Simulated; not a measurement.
Values are calculated unless marked as measured or tabulated.
The mean radii <r> (bohr) of the occupied orbitals of an atom or ion are listed with their occupations. Level of theory: Dirac Kohn-Sham, relativistic LDA (MacDonald-Vosko exchange, VWN5 correlation), spin-unpolarised, spherical densities, finite nucleus; Fermi nuclear charge, rms radius of each element as measured or else 0.836 A^(1/3) + 0.57 fm (a radial shooting solver on a logarithmic mesh with Libxc functionals).

orbital  occ.      <r>
1s1/2       2  0.01309
2s1/2       2  0.05404
2p1/2       2  0.04354
2p3/2       4  0.05412
3s1/2       2   0.1405
3p1/2       2   0.1316
3p3/2       4   0.1503
3d3/2       4   0.1292
3d5/2       6   0.1347
4s1/2       2   0.2988
4p1/2       2   0.2953
4p3/2       4   0.3289
4d3/2       4   0.3204
4d5/2       6   0.3298
4f5/2       6   0.3072
4f7/2       5   0.3114

Name the element and its charge. Open shells, if any, fill j = l - 1/2 first.

Answer. Z = 95, americium, charge +38: Am38+ in [Kr] 4d10 4f11. The 1s radius gives Z: for a bare nucleus <r> = (2 gamma + 1)/(2Z) with gamma = sqrt(1 - (Z/c)^2), 0.01285 bohr for Z = 95, and screening makes it slightly larger (0.01309 here). The occupations add up to 57, and the charge is Z minus that.

Time and hardware: the run behind this took 0.11 s of wall time on one thread (processor not recorded).
